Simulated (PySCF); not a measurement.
These compounds are isomers of formula C₂H₁₂Si₄.

A. `[SiH3]C[SiH]1[SiH2]C[SiH2]1`
B. SMILES C[C@H]1[SiH2][Si@@H]([SiH3])[SiH2]1
C. `C[Si]1(C)[SiH2][SiH2][SiH2]1`

Spectrum 1. ¹³C{¹H} NMR (computed): δ 21.6 (CH3), 11.0 (CH).

Spectrum 2. ¹³C{¹H} NMR (computed): δ 0.8 (CH3).

Spectrum 3. ¹³C{¹H} NMR (computed): δ -11.0 (CH2), -11.2 (CH2).

Computational details: σ from GIAO-PBE0/pcSseg-1, geometry: GFN2-xTB, in PySCF 2.14.0 with density-fitted response routines (one computed conformer, non-relativistic, fast rotation and ring inversion assumed for equivalent nuclei, in vacuum).

Scale: ¹³C against TMS (reference shieldings calculated alike). Shifts are as computed. Against solution values, carbons near 30 ppm lie about +3 ppm off and those near 130 ppm about +5 ppm. Of 1211 compounds with measured shifts, 218 miss one by over three times the rms of a fit or turn the order of signals round; such compounds aren't used in these exercises.

Which spectrum belongs to which compound?

Results:

1–B, 2–C, 3–A.

- Spectrum 1 (B): 2 ¹³C signals; δC 21.6 is a methyl carbon; δC 11.0 is an sp3 CH bonded to 2 Si.
- Spectrum 2 (C): a single ¹³C signal, at 0.8 ppm (methyl carbon bonded to Si).
- Spectrum 3 (A): 2 ¹³C signals; δC -11.0 is an sp3 CH2 bonded to 2 Si; δC -11.2 is an sp3 CH2 bonded to 2 Si.

Time and hardware: 3 timed runs behind this (PBE0/pcSseg-1 NMR shielding; inputs of 18 atoms) took 49 s to 1.8 min of wall time each, on one thread of Arm Neoverse N1 or Intel Xeon at 2.5 GHz. The hosts were shared, so the times are rough.
